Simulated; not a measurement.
Reactions of `CCCOC(=O)OC`.

Program: an electronic-structure code. Geometries: PBE0-D4/def2-TZVP. ΔE: electronic, gas phase. CBS: MP2 limit from def2 TZ/QZ plus the TZ coupled-cluster correction, frozen cores. This one scheme is used for every species. DFT in def2-TZVPP. For Ga outer-core shells are correlated without core-valence functions, which leaves a few kJ/mol of doubt a bond. Scalar relativity is left out up to krypton. One conformer a species, not always the lowest.

| reaction | CCSD/CBS(def2) (eV) | PBE0-D4 (eV) |
| --- | --- | --- |
| `CCCOC(=O)OC` + `CCCO` → `CCC(C)CO` + dimethyl carbonate | 0.09 | 0.09 |
| `CCCOC(=O)OC` + `[NH2][AlH][NH2]` → `C[NH][AlH][NH2]` + `CCOC(=O)OC` | 0.47 | 0.42 |
| `CCCOC(=O)OC` + `CCS` → `CCCSCC` + `COC(=O)O` | -0.30 | -0.34 |
| `CCCOC(=O)OC` + `COB(N)O` → `COB(N)OC` + `CCOC(=O)OC` | 0.59 | 0.57 |
| `CCCOC(=O)OC` + dimethyl ether → `CCCCOC` + `COC(=O)O` | -0.46 | -0.46 |
| `CCCOC(=O)OC` + `[BH2][GaH][OH]` → `[BH2][GaH][O]CC` + dimethyl carbonate | 0.57 | 0.54 |

**Question.** Give the CCSD(T)/CBS values in the same order. (An estimate is asked.)

**Answer.** The program gave: 0.07, 0.47, -0.32, 0.59, -0.46, 0.57 eV.

Largest T1 diagnostic: 0.015, for `[BH2][GaH][OH]`.

Wall-clock times of runs on species here: PBE0-D4/def2-TZVP vibrational analysis (10 runs), 34 s to 3.1 min each. They ran on 2 to 8 threads of various AMD EPYC, Arm Neoverse and Intel Xeon processors (where recorded). Some shared hosts; development build.
